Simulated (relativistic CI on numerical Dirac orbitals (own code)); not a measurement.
Level scheme of Db LXXXVIII

Calculated at this level of theory: Dirac-Coulomb-Breit CI, KLI orbitals optimised for each configuration, model QED (radiative potential, 1s self-energy scaled to tabulated hydrogen-like ionisation energies), unscaled Slater integrals (own radial code, finite nucleus).

Configuration list (outside the closed core [Ne]): 3s²3p⁶, 3s²3p⁵3d, 3s3p⁶3d, 3s²3p⁵4s, 3s²3p⁵4p, 3s²3p⁵4d, 3s²3p⁵4f, 3s3p⁶4s, 3s3p⁶4p, 3p⁶3d4p, 3s3p⁶4d, 3s3p⁶4f, 3s²3p⁵5s, 3s²3p⁵5p, 3s²3p⁵5d, 3s²3p⁵5f, 3s²3p⁵5g, 3s²3p⁵6s, 3s3p⁶5s, 3s²3p⁵6p, 3s²3p⁵6d, 3s3p⁶5p, 3p⁶3d², 3p⁵3d³, 3p⁵3d²4s, 3p⁵3d²4p, 3p⁵3d²4d, 3p⁵3d²4f, 3p⁶3d4s, 3p⁵3d4s², 3p⁵3d4s4p, 3p⁵3d4s4d, 3p⁵3d4s4f. Double excitations out of closed p, d and f shells are left out; levels of such configurations are missing from the list, as are those of other unlisted configurations, and high levels can miss mixing partners. These lack a partner that the ground configuration has and come out too high: 3s²3p⁵5s, 3s²3p⁵5p, 3s²3p⁵5d, 3s²3p⁵5f, 3s²3p⁵5g.

```tsv
No.	Configuration	Term	J	E (Ry)	%	Landé g	jj configuration (%)
1	3s²3p⁶	¹S	0	0.000	100		closed (100)
2	3s²3p⁵3d	³P°	0	27.783	100		3p3/2^3 3d3/2 (100)
3	3s²3p⁵3d	³P°	1	29.242	59	1.081	3p3/2^3 3d3/2 (99)
4	3s²3p⁵3d	³F°	3	29.341	54	1.038	3p3/2^3 3d3/2 (100)
5	3s²3p⁵3d	³D°	2	29.922	53	1.040	3p3/2^3 3d3/2 (100)
6	3s²3p⁵3d	³F°	4	57.459	100	1.222	3p3/2^3 3d5/2 (100)
7	3s²3p⁵3d	¹D°	2	58.185	47	1.183	3p3/2^3 3d5/2 (100)
8	3s²3p⁵3d	³D°	3	59.423	71	1.210	3p3/2^3 3d5/2 (100)
9	3s²3p⁵3d	¹P°	1	62.800	59	1.029	3p3/2^3 3d5/2 (99)
10	3s²3p⁵3d	³F°	2	178.228	74	0.734	3p1/2 3p3/2^4 3d3/2 (100)
11	3s²3p⁵3d	³D°	1	182.719	48	0.809	3p1/2 3p3/2^4 3d3/2 (100)
12	3s3p⁶3d	³D	1	207.053	100	0.473	3s 3d3/2 (100)
13	3s²3p⁵3d	³P°	2	207.506	47	1.262	3p1/2 3p3/2^4 3d5/2 (100)
14	3s3p⁶3d	³D	2	207.950	64	1.074	3s 3d3/2 (100)
15	3s²3p⁵3d	³F°	3	208.048	44	1.082	3p1/2 3p3/2^4 3d5/2 (100)
16	3s3p⁶3d	³D	3	235.966	100	1.304	3s 3d5/2 (100)
17	3s3p⁶3d	¹D	2	237.717	64	1.035	3s 3d5/2 (100)
18	3s²3p⁵4s	³P°	2	374.827	100	1.473	3p3/2^3 4s (100)
19	3s²3p⁵4s	¹P°	1	375.320	66	1.136	3p3/2^3 4s (100)
20	3s²3p⁵4p	³P	1	385.810	50	1.476	3p3/2^3 4p1/2 (100)
21	3s²3p⁵4p	³D	2	385.956	50	1.138	3p3/2^3 4p1/2 (100)
22	3p⁶3d²	³F	2	416.009	69	0.761	3d3/2^2 (100)
23	3p⁶3d²	³P	0	419.065	63		3d3/2^2 (100)
24	3s²3p⁵4p	³D	3	444.114	100	1.311	3p3/2^3 4p3/2 (100)
25	3s²3p⁵4p	¹P	1	444.116	56	1.307	3p3/2^3 4p3/2 (100)
26	3p⁵3d³(2D)	³D°	2	444.250	28	1.050	3p3/2^3 3d3/2^3 (100)
27	3p⁶3d²	³F	3	444.502	100	1.056	3d3/2 3d5/2 (100)
28	3s²3p⁵4p	³P	2	444.838	67	1.312	3p3/2^3 4p3/2 (100)
29	3p⁵3d³(2D)	³P°	1	445.157	25	1.025	3p3/2^3 3d3/2^3 (99)
30	3p⁵3d³(2D)	³F°	3	445.341	26	1.037	3p3/2^3 3d3/2^3 (100)
31	3p⁵3d³(2D)	³P°	0	445.412	53		3p3/2^3 3d3/2^3 (100)
32	3p⁶3d²	³P	2	445.760	50	1.144	3d3/2 3d5/2 (100)
33	3p⁶3d²	¹G	4	446.063	77	1.029	3d3/2 3d5/2 (100)
34	3p⁶3d²	³P	1	446.497	100	1.475	3d3/2 3d5/2 (100)
35	3s²3p⁵4p	¹S	0	447.314	65		3p3/2^3 4p3/2 (100)
36	3s²3p⁵4d	³P°	0	456.922	100		3p3/2^3 4d3/2 (100)
37	3s²3p⁵4d	³P°	1	457.500	57	1.071	3p3/2^3 4d3/2 (100)
38	3s²3p⁵4d	³F°	3	457.534	53	1.043	3p3/2^3 4d3/2 (100)
39	3s²3p⁵4d	³D°	2	458.011	54	1.048	3p3/2^3 4d3/2 (100)
40	3s²3p⁵4d	³F°	4	469.018	100	1.230	3p3/2^3 4d5/2 (100)
41	3s²3p⁵4d	¹D°	2	469.342	47	1.192	3p3/2^3 4d5/2 (100)
42	3s²3p⁵4d	¹P°	1	469.371	62	1.073	3p3/2^3 4d5/2 (100)
43	3s²3p⁵4d	³D°	3	469.761	71	1.221	3p3/2^3 4d5/2 (100)
44	3p⁵3d³(4F)	⁵F°	3	471.578	37	1.229	3p3/2^3 3d3/2^2 3d5/2 (100)
45	3p⁵3d³(4F)	⁵G°	4	472.178	33	1.159	3p3/2^3 3d3/2^2 3d5/2 (100)
46	3p⁵3d³(2P)	³P°	2	472.438	22	1.344	3p3/2^3 3d3/2^2 3d5/2 (100)
47	3p⁵3d³(2G)	³H°	6	472.808	41	1.078	3p3/2^3 3d3/2^2 3d5/2 (100)
48	3p⁵3d³(4F)	⁵D°	2	472.955	38	1.208	3p3/2^3 3d3/2^2 3d5/2 (99)
49	3p⁵3d³(2F)	³G°	5	472.986	34	1.109	3p3/2^3 3d3/2^2 3d5/2 (100)
50	3p⁵3d³(4F)	⁵D°	1	473.035	39	0.981	3p3/2^3 3d3/2^2 3d5/2 (100)
51	3p⁵3d³(4F)	³G°	3	473.249	42	1.037	3p3/2^3 3d3/2^2 3d5/2 (100)
52	3p⁵3d³(2H)	³H°	4	473.260	26	1.023	3p3/2^3 3d3/2^2 3d5/2 (100)
53	3p⁵3d³(4F)	⁵D°	0	473.310	42		3p3/2^3 3d3/2^2 3d5/2 (99)
54	3p⁶3d²	³F	4	473.916	77	1.167	3d5/2^2 (100)
55	3p⁵3d³(4F)	³G°	4	473.965	37	1.071	3p3/2^3 3d3/2^2 3d5/2 (100)
56	3p⁵3d³(4P)	³D°	2	474.287	34	1.190	3p3/2^3 3d3/2^2 3d5/2 (100)
57	3p⁵3d³(2P)	³S°	1	474.442	31	1.616	3p3/2^3 3d3/2^2 3d5/2 (100)
58	3p⁵3d³(2G)	³G°	3	474.528	27	1.097	3p3/2^3 3d3/2^2 3d5/2 (99)
59	3p⁵3d³(2G)	¹H°	5	474.782	33	1.042	3p3/2^3 3d3/2^2 3d5/2 (100)
60	3p⁶3d²	¹D	2	475.105	48	1.178	3d5/2^2 (100)
61	3p⁵3d³(2D)	³F°	4	476.595	48	1.187	3p3/2^3 3d3/2^2 3d5/2 (100)
62	3p⁵3d³(2D)	³P°	2	477.108	26	1.127	3p3/2^3 3d3/2^2 3d5/2 (100)
63	3p⁵3d³(2H)	³G°	3	477.925	50	0.897	3p3/2^3 3d3/2^2 3d5/2 (99)
64	3p⁵3d³(4P)	³D°	1	477.931	47	0.693	3p3/2^3 3d3/2^2 3d5/2 (99)
65	3p⁶3d²	¹S	0	478.002	63		3d5/2^2 (100)
66	3p⁵3d³(4F)	³F°	2	478.207	46	0.872	3p3/2^3 3d3/2^2 3d5/2 (100)
67	3p⁵3d³(2D)	³D°	3	478.440	42	1.169	3p3/2^3 3d3/2^2 3d5/2 (100)
68	3s²3p⁵4f	³D	1	479.024	100	0.497	3p3/2^3 4f5/2 (100)
69	3s²3p⁵4f	³G	4	479.729	54	1.017	3p3/2^3 4f5/2 (100)
70	3s²3p⁵4f	³D	2	479.977	53	0.926	3p3/2^3 4f5/2 (97)
```

Energies count from the lowest computed level; ° marks odd parity. Percentages are summed over parent terms; the parents shown are those of the largest component, closed shells are left out there. Filled j subshells are mostly left out of the jj labels.

The mean weight of the leading LS term, summed over parents, in these 70 levels is 58 %, and that of the leading jj configuration (from the same eigenvectors) 100 %, so jj coupling describes them better and the LS labels are nominal.

At this charge energies of transitions that change n are usually good to better than 1 %, and those within a shell (Δn = 0) to a few per cent.

LS names give the leading component of a level, which can be under half, so a name can repeat, a term be missing and a line seem to break the LS rules.

Run time: the run behind this took 5.8 s of wall time on one thread of Intel Xeon Platinum 8375C (Ice Lake). The host was shared, so the time is rough.
